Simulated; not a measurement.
CH₅BF₂, singlet: relaxation with the reacting distances held.

in.yaml

```yaml
crystal:
  periodic: [false, false, false]
  atoms:
    - {symbol: B, position_ang: [-0.178400, -0.745400, 0.264000]}
    - {symbol: C, position_ang: [-0.019300, 0.881900, -0.341600]}
    - {symbol: F, position_ang: [-0.643900, -1.547500, -0.731700]}
    - {symbol: F, position_ang: [-0.914400, -0.726900, 1.408800]}
    - {symbol: H, position_ang: [0.956400, -0.235500, 0.212900]}
    - {symbol: H, position_ang: [1.002400, -1.331700, 0.638300]}
    - {symbol: H, position_ang: [-1.062800, 1.120100, -0.530600]}
    - {symbol: H, position_ang: [0.352500, 1.616000, 0.367200]}
    - {symbol: H, position_ang: [0.507400, 0.968900, -1.287200]}
basis:
  gaussian: {orbitals: def2-SVP}
hamiltonian: {xc: pbe0, dispersion: d4}
relax: {f_tol: 0.04, max_steps: 150, escape_saddle: false, constraints: [{distance: [0, 5]}, {distance: [1, 4]}, {distance: [0, 1]}, {distance: [4, 5]}]}
```

Launched with

```bash
dft run in.yaml --threads 4 --pin off --events-out ev --progress --plain --max-ram 9574MiB
```

What the program printed:

```
Functional definition: PBE0
  name "PBE0"
  cite "Adamo & Barone, J. Chem. Phys. 110, 6158 (1999) doi:10.1063/1.478522"
  cite "Perdew, Burke & Ernzerhof, Phys. Rev. Lett. 77, 3865 (1996) doi:10.1103/PhysRevLett.77.3865"
  parent pbe
  parameter a = 0.25
  parameter kappa = 0.804
  parameter beta = 0.06672455060314922
  exchange = (1 - a)*pbe_x(kappa = kappa, mu = beta*pi^2/3) + a*exact_x
  correlation = pbe_c(beta = beta)
877 factors; integrals over basis functions are off by at most 4.2e-4 eV
mean field evaluation 1: about -7211.8314 eV, gradient 4.7e1 eV
mean field evaluation 2: about -7209.2991 eV, gradient 5.8e1 eV
mean field evaluation 4: about -7216.3938 eV, gradient 8.6e-1 eV
mean field evaluation 8: about -7216.4405 eV, gradient 2.1e-2 eV
mean field -7216.44054617 eV, -265.1992985926 hartree, gradient 8.3e-6 eV, S^2 0.000000; 0 other end points of the search recorded, 0 dependent functions left out
the calculation of the forces begins
reference -7216.44056868 eV, -265.1992994199 hartree; 17, 17 occupied and 64, 64 virtual orbitals, 877 factors
relax step   1: F+E_penalty+E_count = -7216.52993652 eV  Δ(F+E_penalty+E_count) = +0.000e0 eV  max|allowed force component| = 1.226e0 eV/Å  Δτ_max = 0.0000 Å  (25 SCF iters, accepted)
  distance B 0 - H 5 held at 1.370451 Å   reaction = -9.5147e-1 eV/Å
  distance C 1 - H 4 held at 1.583680 Å   reaction = +1.1269e0 eV/Å
  distance B 0 - C 1 held at 1.743608 Å   reaction = -4.8618e-1 eV/Å
  distance H 4 - H 5 held at 1.176748 Å   reaction = +1.7725e0 eV/Å
these checks for a lower state are left out or cut short: starts, cluster_reference, orbital_swaps, neighbouring_geometries, increment
877 factors; integrals over basis functions are off by at most 4.8e-4 eV
mean field evaluation 16: about -7216.4430 eV, gradient 3.3e0 eV
mean field -7216.53089156 eV, -265.2026187244 hartree, gradient 8.2e-6 eV, S^2 0.000000; 0 other end points of the search recorded, 0 dependent functions left out
the calculation of the forces begins
reference -7216.53091418 eV, -265.2026195558 hartree; 17, 17 occupied and 64, 64 virtual orbitals, 877 factors
relax step   2: F+E_penalty+E_count = -7216.62032639 eV  Δ(F+E_penalty+E_count) = -9.039e-2 eV  max|allowed force component| = 2.990e-1 eV/Å  Δτ_max = 0.1136 Å  (29 SCF iters, accepted)
  distance B 0 - H 5 held at 1.370451 Å   reaction = -4.2566e-1 eV/Å
  distance C 1 - H 4 held at 1.583680 Å   reaction = +8.6598e-1 eV/Å
  distance B 0 - C 1 held at 1.743608 Å   reaction = -2.8081e-1 eV/Å
  distance H 4 - H 5 held at 1.176748 Å   reaction = +1.4531e0 eV/Å
these checks for a lower state are left out or cut short: starts, cluster_reference, orbital_swaps, neighbouring_geometries, increment
877 factors; integrals over basis functions are off by at most 4.9e-4 eV
mean field -7216.53855822 eV, -265.2029004692 hartree, gradient 7.9e-6 eV, S^2 0.000000; 0 other end points of the search recorded, 0 dependent functions left out
the calculation of the forces begins
reference -7216.53858090 eV, -265.2029013024 hartree; 17, 17 occupied and 64, 64 virtual orbitals, 877 factors
relax step   3: F+E_penalty+E_count = -7216.62814545 eV  Δ(F+E_penalty+E_count) = -7.819e-3 eV  max|allowed force component| = 8.536e-2 eV/Å  Δτ_max = 0.0504 Å  (29 SCF iters, accepted)
  distance B 0 - H 5 held at 1.370451 Å   reaction = -2.5771e-1 eV/Å
  distance C 1 - H 4 held at 1.583680 Å   reaction = +9.0884e-1 eV/Å
  distance B 0 - C 1 held at 1.743608 Å   reaction = -1.7657e-1 eV/Å
  distance H 4 - H 5 held at 1.176748 Å   reaction = +1.3033e0 eV/Å
these checks for a lower state are left out or cut short: starts, cluster_reference, orbital_swaps, neighbouring_geometries, increment
877 factors; integrals over basis functions are off by at most 5.0e-4 eV
mean field evaluation 32: about -7216.5392 eV, gradient 2.5e-1 eV
mean field -7216.53934787 eV, -265.2029294881 hartree, gradient 8.4e-6 eV, S^2 0.000000; 0 other end points of the search recorded, 0 dependent functions left out
the calculation of the forces begins
reference -7216.53937054 eV, -265.2029303214 hartree; 17, 17 occupied and 64, 64 virtual orbitals, 877 factors
relax step   4: F+E_penalty+E_count = -7216.62890228 eV  Δ(F+E_penalty+E_count) = -7.568e-4 eV  max|allowed force component| = 3.306e-2 eV/Å  Δτ_max = 0.0067 Å  (30 SCF iters, accepted)
  distance B 0 - H 5 held at 1.370451 Å   reaction = -2.1534e-1 eV/Å
  distance C 1 - H 4 held at 1.583680 Å   reaction = +8.9995e-1 eV/Å
  distance B 0 - C 1 held at 1.743608 Å   reaction = -1.5353e-1 eV/Å
  distance H 4 - H 5 held at 1.176748 Å   reaction = +1.3285e0 eV/Å
877 factors; integrals over basis functions are off by at most 5.0e-4 eV
mean field -7216.53934787 eV, -265.2029294881 hartree, gradient 8.4e-6 eV, S^2 0.000000; 1 other end points of the search recorded, 0 dependent functions left out
the calculation of the forces begins
reference -7216.53937054 eV, -265.2029303214 hartree; 17, 17 occupied and 64, 64 virtual orbitals, 877 factors
Total energy: -7216.62892496 eV, -265.2062213855 hartree
Atom 0 at    -0.199241    -0.741653     0.260295 Å, force    -0.215112    -0.069231     0.002068 eV/Å
Atom 1 at     0.022141     0.881111    -0.337865 Å, force     0.559500    -0.508141     0.268596 eV/Å
Atom 2 at    -0.668425    -1.511177    -0.757955 Å, force     0.018408     0.033059     0.013493 eV/Å
Atom 3 at    -0.936347    -0.681643     1.401665 Å, force     0.023653     0.017750    -0.027839 eV/Å
Atom 4 at     1.003335    -0.231708     0.216153 Å, force    -0.583574    -0.614860     0.157867 eV/Å
Atom 5 at     0.979919    -1.331373     0.634393 Å, force     0.210376     1.143444    -0.412105 eV/Å
Atom 6 at    -1.067743     0.968565    -0.475522 Å, force     0.001428     0.014174    -0.007151 eV/Å
Atom 7 at     0.350361     1.653221     0.370941 Å, force    -0.007195    -0.011176    -0.003407 eV/Å
Atom 8 at     0.515900     0.994557    -1.312005 Å, force    -0.007485    -0.005019     0.008478 eV/Å
Dipole moment:     0.464828     0.427577    -0.105451 e Å
```

The lines “mean field evaluation” count trial sets of orbitals through the whole run, from several starts and some on an approximate energy, so they need not fall steadily or lie above the final value.

Hardware: 4 CPU threads of an Arm Neoverse V1, shared host. Wall time about 4.9 s.
